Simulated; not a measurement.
Reaction (redistribution): `C[O][Mg][Br]` + `[SH][Ge][Cl]` → `C[O][Mg][SH]` + `[Cl][Ge][Br]`

Gas-phase electronic energies from the program, PBE0-D4/def2-TZVP geometries. CBS: MP2 limit from def2 TZ/QZ plus the TZ coupled-cluster correction, frozen cores. DFT in def2-TZVPP. For Br, Ge, Mg outer-core shells are correlated without core-valence functions, which leaves a few kJ/mol of doubt a bond. Scalar relativity is left out up to krypton. One conformer a species, not always the lowest.

| level | ΔE (kcal/mol) |
| --- | --- |
| BLYP | 8.6 |
| r2SCAN0 | 11.2 |
| MP2/def2-SVP | 11.9 |
| CCSD(T)/def2-SVP | 11.8 |
| HF/def2-TZVPP | 11.9 |
| SCS-MP2/def2-QZVPP | 10.7 |
| HF/CBS(def2) | 11.8 |
| CCSD/CBS(def2) | 10.6 |

(1) What does CCSD(T)/CBS give? (Best estimate.)

Largest T1 diagnostic among the species: 0.014.

## Answers

(1) The calculation gave: +10.5 kcal/mol. The listed levels differ from it by -1.9, 0.7, 1.4, 1.3, 1.4, 0.2, 1.3, 0.1 kcal/mol.

From BLYP to BHLYP (50 % exact exchange), in def2-TZVPP and without D4, ΔE moves by +2.0 kcal/mol. Leaving LDA and LC-ωPBE aside and taking each functional with its dispersion term where it has one, the values, not all of them listed here, spread over 2.3 kcal/mol, from BLYP-D4 to r2SCAN0-D4. At CCSD(T), def2-SVP lies +1.3 kcal/mol from the extrapolated value and def2-TZVPP +0.3 kcal/mol.

CCSD(T)/CBS has its own doubt, a few kJ/mol and more with outer-core shells, so smaller differences from it don't rank the levels.

Wall-clock times of runs on species here (3 to 8 atoms): LC-wPBE/def2-TZVPP single point, 0.95 s on 4 threads; CCSD(T)/def2-SVP single point (4 runs), 0.75 to 8 s each on 2 to 4 threads; MP2/def2-QZVPP single point (4 runs), 4.3 to 20 s each on 2 to 4 threads; PBE0-D4/def2-TZVP vibrational analysis (4 runs), 20 s to 2.1 min each on 2 to 4 threads. The processor was Arm Neoverse V2 (where recorded). Some hosts were shared with other jobs. The program was a development build.
